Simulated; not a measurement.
Values are calculated unless marked as measured or tabulated.
Q: These are the eigenvalues of the occupied orbitals of an atom or ion with whole-number occupations (eV). Code: a radial shooting solver on a logarithmic mesh with Libxc functionals. Model: Dirac Kohn-Sham, PBE, spin-unpolarised, spherical densities, finite nucleus; Fermi nuclear charge, rms radius of each element as measured or else 0.836 A^(1/3) + 0.57 fm.

1s1/2: -153336.9
2s1/2: -30024.94
2p1/2: -29127.17
2p3/2: -22297.40
3s1/2: -7905.496
3p1/2: -7480.978
3p3/2: -5861.668
3d3/2: -5195.125
3d5/2: -4891.646
4s1/2: -2203.706
4p1/2: -2003.029
4p3/2: -1557.525
4d3/2: -1242.005
4d5/2: -1164.372
4f5/2: -748.7730
4f7/2: -726.8219
5s1/2: -581.2109
5p1/2: -496.3421
5p3/2: -377.4344
5d3/2: -253.0155
5d5/2: -235.3983
6s1/2: -148.4559
6p1/2: -120.6665
6p3/2: -97.9750
5f5/2: -94.8869
5f7/2: -91.8329

Which element is it, and in what charge state? The configuration may be excited. Open shells, if any, fill j = l - 1/2 first.

A: Z = 103, lawrencium, charge +6: Lr6+ in [Rn] 5f11. The list shows which subshells hold electrons but not how many an open one holds; the 1s level, -5635 hartree, gives Z - s = 106.2 by -(Z - s)^2/2, which with screening and relativity narrows Z to a few neighbours, and the depths of the outer levels then fix element, charge and occupations together.

Time and hardware: the run behind this needed 0.16 s on one thread (processor not recorded).
